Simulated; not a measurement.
Task: These are the eigenvalues of the occupied orbitals of an atom or ion with whole-number occupations (hartree). Calculated with a radial shooting solver on a logarithmic mesh with Libxc functionals: Dirac Kohn-Sham, exchange-only B88, spin-unpolarised, spherical densities, point nucleus.

orbital  eigenvalue
1s1/2     -5239.643
2s1/2     -1010.878
2p1/2     -976.6696
2p3/2     -761.4012
3s1/2     -261.6493
3p1/2     -246.2228
3p3/2     -195.5339
3d3/2     -172.1831
3d5/2     -162.4648
4s1/2     -69.70023
4p1/2     -62.60764
4p3/2     -48.84676
4d3/2     -37.90938
4d5/2     -35.47216
4f5/2     -21.05714
4f7/2     -20.38025
5s1/2     -15.96446
5p1/2     -13.05034
5p3/2      -9.48308
5d3/2      -5.28515
5d5/2      -4.75903
6s1/2      -2.17433
6p1/2      -1.31625
6p3/2      -0.78104
5f5/2      -0.19745
7s1/2      -0.14496
5f7/2      -0.12580
6d3/2      -0.02291
6d5/2      -0.01171

Which element is it, and in what charge state? The configuration may be excited. Open shells, if any, are shared by 2j + 1.

Result: Z = 100, fermium, charge 0: Fm in [Rn] 5f12 7s1 6d1. The list shows which subshells hold electrons but not how many an open one holds; the 1s level, -5239.6 hartree, gives Z - s = 102.4 by -(Z - s)^2/2, which with screening and relativity narrows Z to a few neighbours, and the depths of the outer levels then fix element, charge and occupations together.

The calculation behind this needed 0.28 s on one thread (processor not recorded).
